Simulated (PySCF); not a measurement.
Species: C₂H₉BrGeSi₂.
InChI=1S/C2H9BrGeSi2/c1-2-5-6(3)4/h2,6H,1,5H2,4H3/t6-/m1/s1

Torsions of this conformer, `[CH2:1]=[CH:2][SiH2:3][Si@@H:4]([GeH3:5])[Br:6]`: C1–C2–Si3–Si4 -103°, C2–Si3–Si4–Ge5 -1°.

The closed-shell ground state was solved at several levels (PySCF, density fitting, gas phase). Isolated species at its PBE0-D3(BJ)/def2-SVP geometry (one conformer only). Relativistic effects, spin–orbit coupling among them, are left out although an element past zinc is present.

```json
{"level": "HF/pcSseg-1", "basis functions": "209", "total energy (Eh)": "-5306.0575", "HOMO (eV)": "-9.81", "LUMO (eV)": "2.24", "gap (eV)": "12.05", "dipole (D)": "2.30"}
{"level": "wB97X-D/def2-SVPD", "basis functions": "239", "total energy (Eh)": "-5311.0786", "HOMO (eV)": "-9.14", "LUMO (eV)": "0.49", "gap (eV)": "9.63", "dipole (D)": "2.12"}
```

Question: What might PBE0/pcSseg-1 (209 basis functions) give for the same quantities?

Answer: Total energy -5310.3643 Eh, HOMO -7.44 eV, LUMO -1.14 eV, gap 6.30 eV, dipole 2.04 D.

Question: Over all these levels, which gives the widest orbital gap and which the narrowest?

Answer: HF/pcSseg-1 (Hartree–Fock, all exact exchange) has the widest, 12.05 eV, and PBE0/pcSseg-1 (global hybrid, 25 % exact exchange) the narrowest, 6.30 eV. The two share the basis. From the narrowest to the widest the HOMO moves by -2.37 eV and the LUMO by +3.38 eV. The HOMO need not be the same orbital at Hartree–Fock and at DFT levels.

Question: How far do the dipole and the HOMO energy spread over the levels?

Answer: The dipole runs from 2.04 to 2.30 D (mean 2.16 D) and the HOMO from -9.81 to -7.44 eV.

The pairwise dispersion term of wB97X-D wasn't added to the energies; at a given geometry it leaves orbitals and properties as they are.

Wall time of the runs with 15 atoms in the input: HF/pcSseg-1 NMR shielding, 25 s; PBE0/pcSseg-1 NMR shielding, 41 s; TDDFT wB97X-D/def2-SVPD, 5.5 min. They ran on one thread (processor not recorded). Each time covers all that its run computed.
